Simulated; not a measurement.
PBE against CCSD(T) for [CH2F]+. Each level is taken at its own relaxed geometries (where no basis is named, def2-TZVP; correlated levels with the program's default frozen cores; DFT functionals carry a dispersion term only where D3 is named; B3LYP without a tag has the VWN-RPA local term).

The structure compared is the lowest at CCSD(T) among those that both levels reach and that pass the checks made (modes over 15 cm⁻¹, clear bonding, no singlet with degenerate open orbitals and, where defined, T1 under 0.022 for singlets or 0.03 for open shells and <S²> within 0.1 of the pure value). Its geometry at CCSD(T):

```xyz
4

C     -0.0589     0.0056     0.0014
F      1.1679    -0.1115    -0.0269
H     -0.6476    -0.9185    -0.0070
H     -0.4612     1.0244     0.0326
```
Charge +1, spin multiplicity 1.

```
quantity                                              B3LYP/6-31G*  HF/STO-3G    PBE  r2SCAN  r2SCANh  B3LYP (VWN5)    MP2  CCSD(T)  PBE − CCSD(T)
----------------------------------------------------  ------------  ---------  -----  ------  -------  ------------  -----  -------  -------------
triplet above singlet (kcal/mol)                              94.2          -   86.0    84.6     85.7          91.9   99.3     98.9          -12.9
mean C–H bond of the singlet (Å)                             1.097      1.127  1.106   1.097    1.095         1.096  1.092    1.096         +0.010
mean F–C bond of the singlet (Å)                             1.240      1.265  1.241   1.232    1.227         1.232  1.230    1.233         +0.008
highest mode of the singlet (cm⁻¹)                            3258       3578   3116    3192     3218          3193   3273     3224           -108
harmonic zero-point energy of the singlet (kcal/mol)         17.08      18.25  16.37   16.84    17.00         16.85  17.25    16.99          -0.62
```

A dash: that level gave no like point that passes the checks.

Energy differences are electronic, without zero-point terms. Open shells are unrestricted. Singlets are restricted at MP2, CCSD(T). Singlets are unrestricted at B3LYP/6-31G*, PBE, r2SCAN, r2SCANh, B3LYP (VWN5), HF/STO-3G. CCSD(T) started from a stationary point reached with r2SCANh/def2-TZVP; MP2 started from a stationary point reached with r2SCANh/def2-TZVP. Only some starts were tried; other isomers or loose complexes may lie lower. Modes are matched by rank, not by symmetry. The multiplicity alone is fixed; the levels may sit in different spatial states. 

CCSD(T) is a level with limits of its own, so these are differences from it and not errors. Differences are taken before rounding.
Like structures have the same bonds, angles within 12° and torsions within 30°; open shells and d-metal species must also agree within 0.045 Å and 12 % in the top mode, and such a diatomic may not be both longer by over 0.015 Å and stiffer by over 3 % at one level, to screen out the grossest mismatches of electronic state.
Bonds are judged by distance (1.2 times the sum of covalent radii, 1.32 for bridging hydrogen, 1.5 where pieces are held stiffly; atoms across a flat four-ring of two O, N, S or halogen bridges, and doubly bridged s-block atoms, are not joined).
